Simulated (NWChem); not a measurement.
System: C3H6BN; SMILES C1B(C=N1)C

Here is an NWChem input.

```
start job
memory heap 200 mb stack 900 mb global 1100 mb
geometry units angstroms noautoz
  C     -0.075731    -2.011116     0.043428
  B     -0.007103    -0.491255    -0.315327
  C     -1.026002     0.651379    -0.187480
  N     -0.116641     1.275780     0.504458
  C      1.102020     0.611303    -0.047679
  H      0.741667    -2.573297    -0.435596
  H     -1.035509    -2.485466    -0.207614
  H      0.074826    -2.119166     1.133116
  H     -2.088607     0.921288    -0.147265
  H      1.475823     1.180821    -0.907532
  H      1.909243     0.460932     0.686015
end
basis spherical
  C library def2-svp
  B library def2-svp
  N library def2-svp
  H library def2-svp
end
dft
  xc r2scan0
  iterations 150
  mulliken
end
task dft energy
```

Parts of the log:

```
             Northwest Computational Chemistry Package (NWChem) 7.3.0
             --------------------------------------------------------

 C1  symmetry detected

                             Geometry "geometry" -> ""
                             -------------------------

 Output coordinates in angstroms (scale by  1.889725989 to convert to a.u.)

  No.       Tag          Charge          X              Y              Z
 ---- ---------------- ---------- -------------- -------------- --------------
    1 C                    6.0000    -0.04377493    -1.93393221     0.14481869
    2 B                    5.0000    -0.01599467    -0.43955652    -0.31285146
    3 C                    6.0000    -1.05238113     0.69110010    -0.22549473
    4 N                    7.0000    -0.13403156     1.37472677     0.39489295
    5 C                    6.0000     1.07935948     0.69711843    -0.15287405
    6 H                    1.0000     0.76893672    -2.51170254    -0.32351043
    7 H                    1.0000    -1.00156952    -2.44014589    -0.04381075
    8 H                    1.0000     0.14301635    -1.96850003     1.23370630
    9 H                    1.0000    -2.11824125     0.94456007    -0.16806873
   10 H                    1.0000     1.41482594     1.21611348    -1.05925863
   11 H                    1.0000     1.91200553     0.60865221     0.56224943

 Effective nuclear repulsion energy (a.u.)     147.5542715610

                                 NWChem DFT Module
                                 -----------------

 Summary of "ao basis" -> "ao basis" (spherical)
 ------------------------------------------------------------------------------
       Tag                 Description            Shells   Functions and Types
 ---------------- ------------------------------  ------  ---------------------
 C                          def2-svp                 6       14   3s2p1d
 B                          def2-svp                 6       14   3s2p1d
 N                          def2-svp                 6       14   3s2p1d
 H                          def2-svp                 3        5   2s1p

            General Information
            -------------------
          SCF calculation type: DFT
          Wavefunction type:  closed shell.
          No. of atoms     :    11
          No. of electrons :    36
           Alpha electrons :    18
            Beta electrons :    18
          Charge           :     0
          Spin multiplicity:     1
          Use of symmetry is: off; symmetry adaption is: off
          Maximum number of iterations: 150
          AO basis - number of functions:   100
                     number of shells:    48
          Convergence on energy requested:  1.00D-06
          Convergence on density requested:  1.00D-05
          Convergence on gradient requested:  5.00D-04

              XC Information
              --------------
                     r^2SCAN0 Method XC Functional
                     Hartree-Fock (Exact) Exchange  0.250
               r^2SCAN metaGGA Exchange Functional  0.750
                     r^2SCAN Correlation Potential  1.000

             Grid Information
             ----------------
          Grid used for XC integration:  medium
          Radial quadrature: Mura-Knowles
          Angular quadrature: Lebedev.
          Tag              B.-S. Rad. Rad. Pts. Rad. Cut. Ang. Pts.
          ---              ---------- --------- --------- ---------
          C                   0.70       49          10.0       434
          B                   0.85       49           8.0       434
          N                   0.65       49          11.0       434
          H                   0.35       45          11.0       434
          Grid pruning is: on
          Number of quadrature shells:   515
          Spatial weights used:  Erf1

      Superposition of Atomic Density Guess
      -------------------------------------

 Sum of atomic energies:        -194.61828190

      Non-variational initial energy
      ------------------------------

 Total energy =    -197.798098
 1-e energy   =    -552.296103
 2-e energy   =     206.943734
 HOMO         =      -0.273767
 LUMO         =      -0.056172

     ---------------------------------------------
      Total Density - Mulliken Population Analysis
     ---------------------------------------------

    Atom       Charge   Shell Charges
 -----------   ------   -------------------------------------------------------
    1 C    6     6.40   1.99  0.97  0.19  2.13  1.11  0.01
    2 B    5     4.91   1.99  0.94  0.24  1.32  0.32  0.10
    3 C    6     5.88   1.99  1.00  0.33  1.83  0.70  0.05
    4 N    7     7.38   1.99  1.09  0.63  2.23  1.39  0.03
    5 C    6     6.14   1.99  0.97  0.23  1.98  0.93  0.04
    6 H    1     0.86   0.65  0.18  0.03
    7 H    1     0.87   0.66  0.19  0.03
    8 H    1     0.85   0.64  0.18  0.03
    9 H    1     0.91   0.67  0.22  0.02
   10 H    1     0.88   0.67  0.18  0.03
   11 H    1     0.91   0.68  0.21  0.02

   convergence    iter        energy       DeltaE   RMS-Dens  Diis-err
 ---------------- ----- ----------------- --------- --------- ---------
 d= 0,ls=0.0,diis     1   -197.1404594199 -3.45D+02  6.75D-03  2.61D-01
 d= 0,ls=0.0,diis     2   -197.1633988453 -2.29D-02  3.82D-03  1.38D-01
 d= 0,ls=0.0,diis     3   -197.1702614548 -6.86D-03  1.80D-03  8.50D-02
 d= 0,ls=0.0,diis     4   -197.1798423141 -9.58D-03  4.07D-04  2.55D-03
 d= 0,ls=0.0,diis     5   -197.1801572891 -3.15D-04  1.05D-04  1.06D-04
  Resetting Diis
 d= 0,ls=0.0,diis     6   -197.1801719677 -1.47D-05  2.47D-05  7.30D-06
 d= 0,ls=0.0,diis     7   -197.1801728988 -9.31D-07  1.49D-05  7.66D-07
 d= 0,ls=0.0,diis     8   -197.1801728184  8.04D-08  8.53D-06  1.51D-06

         Total DFT energy =     -197.180172818426
      One electron energy =     -556.505137532999
           Coulomb energy =      241.033519109787
    Exchange-Corr. energy =      -29.262825956164
 Nuclear repulsion energy =      147.554271560951

 Numeric. integr. density =       36.000019372500

                       DFT Final Molecular Orbital Analysis
                       ------------------------------------

 Vector   16  Occ=2.000000D+00  E=-3.383248D-01
              MO Center=  2.2D-02,  2.2D-01, -1.3D-01, r^2= 3.0D+00
   Bfn.  Coefficient  Atom+Function         Bfn.  Coefficient  Atom+Function
  ----- ------------  ---------------      ----- ------------  ---------------
    33     -0.295599   3 C  py               18      0.282099   2 B  px
    61      0.242649   5 C  py               48     -0.214197   4 N  pz
    91      0.192519  10 H  s                36     -0.155107   3 C  py
    59     -0.154718   5 C  s                64      0.152009   5 C  py
    60      0.150080   5 C  px                4      0.147701   1 C  px

 Vector   17  Occ=2.000000D+00  E=-3.275324D-01
              MO Center=  1.3D-01,  6.0D-01, -4.0D-02, r^2= 2.7D+00
   Bfn.  Coefficient  Atom+Function         Bfn.  Coefficient  Atom+Function
  ----- ------------  ---------------      ----- ------------  ---------------
    48      0.270491   4 N  pz               96      0.231534  11 H  s
    34     -0.229448   3 C  pz               62      0.208654   5 C  pz
    18      0.207290   2 B  px               32      0.178644   3 C  px
    51     -0.179279   4 N  pz               31      0.172285   3 C  s
    60      0.167203   5 C  px               37     -0.160846   3 C  pz

 Vector   18  Occ=2.000000D+00  E=-2.593363D-01
              MO Center= -1.2D-01,  7.8D-01,  6.0D-02, r^2= 2.5D+00
   Bfn.  Coefficient  Atom+Function         Bfn.  Coefficient  Atom+Function
  ----- ------------  ---------------      ----- ------------  ---------------
    47      0.353085   4 N  py               50     -0.276791   4 N  py
    48      0.252355   4 N  pz               61      0.229886   5 C  py
    17     -0.196714   2 B  s                34      0.194521   3 C  pz
    45     -0.194149   4 N  s                51     -0.193520   4 N  pz
    19      0.185843   2 B  py               20     -0.176094   2 B  pz

 Vector   19  Occ=0.000000D+00  E=-3.481554D-02
              MO Center= -3.5D-01,  5.9D-01, -9.9D-02, r^2= 2.6D+00
   Bfn.  Coefficient  Atom+Function         Bfn.  Coefficient  Atom+Function
  ----- ------------  ---------------      ----- ------------  ---------------
    17      0.402928   2 B  s                50     -0.397351   4 N  py
    59     -0.376620   5 C  s                47      0.352643   4 N  py
    31     -0.306038   3 C  s                37     -0.293807   3 C  pz
    51      0.286441   4 N  pz               20      0.271471   2 B  pz
    48     -0.270085   4 N  pz               23     -0.268247   2 B  pz

 Vector   20  Occ=0.000000D+00  E= 2.170921D-02
              MO Center= -1.9D-01, -1.0D-01, -4.3D-01, r^2= 3.3D+00
   Bfn.  Coefficient  Atom+Function         Bfn.  Coefficient  Atom+Function
  ----- ------------  ---------------      ----- ------------  ---------------
    23      0.612497   2 B  pz               37     -0.462228   3 C  pz
    20     -0.435902   2 B  pz               22      0.388729   2 B  py
    82     -0.389868   8 H  s                92      0.364078  10 H  s
     3      0.354739   1 C  s                59     -0.355575   5 C  s
    34     -0.325691   3 C  pz               36      0.178776   3 C  py

 Vector   21  Occ=0.000000D+00  E= 9.612605D-02
              MO Center=  3.6D-01, -1.3D+00,  1.7D-01, r^2= 6.6D+00
   Bfn.  Coefficient  Atom+Function         Bfn.  Coefficient  Atom+Function
  ----- ------------  ---------------      ----- ------------  ---------------
     3      2.268677   1 C  s                17     -1.665873   2 B  s
    59      1.502993   5 C  s                72     -0.828003   6 H  s
    77     -0.797747   7 H  s                82     -0.762516   8 H  s
    31      0.651245   3 C  s                92     -0.639539  10 H  s
    97     -0.515985  11 H  s                23     -0.309461   2 B  pz

[...]
```

Level: r2SCAN0/def2-SVP. All runs use the structure optimised with PBE0/def2-SVP.
